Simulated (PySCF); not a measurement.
C5H6O, SMILES C=C[C@H]1C=CO1. Coordinates come from a PBE-D3(BJ)/def2-SVP optimisation. The structure was generated by enumeration; whether it is a known compound was not checked. Other conformers were not sampled.

Computed equilibrium geometry at PBE-D3(BJ)/def2-SVP (PySCF confirms it by a frequency run) as a Z-matrix (one conformer of several):
```
C
H 1 1.1143
O 1 1.4794 2 108.20
C 3 1.3869 1 86.46 2 114.34
C 4 1.3517 3 99.51 1 0.23
H 5 1.0932 4 138.31 3 179.64
H 4 1.1006 5 140.10 6 -1.49
C 1 1.4934 2 111.49 3 -125.67
C 8 1.3428 1 124.77 2 120.54
H 9 1.1005 8 120.50 1 -0.42
H 9 1.1005 10 118.29 8 -179.96
H 8 1.1049 9 120.77 10 179.48
```
Charge 0, spin multiplicity 1.
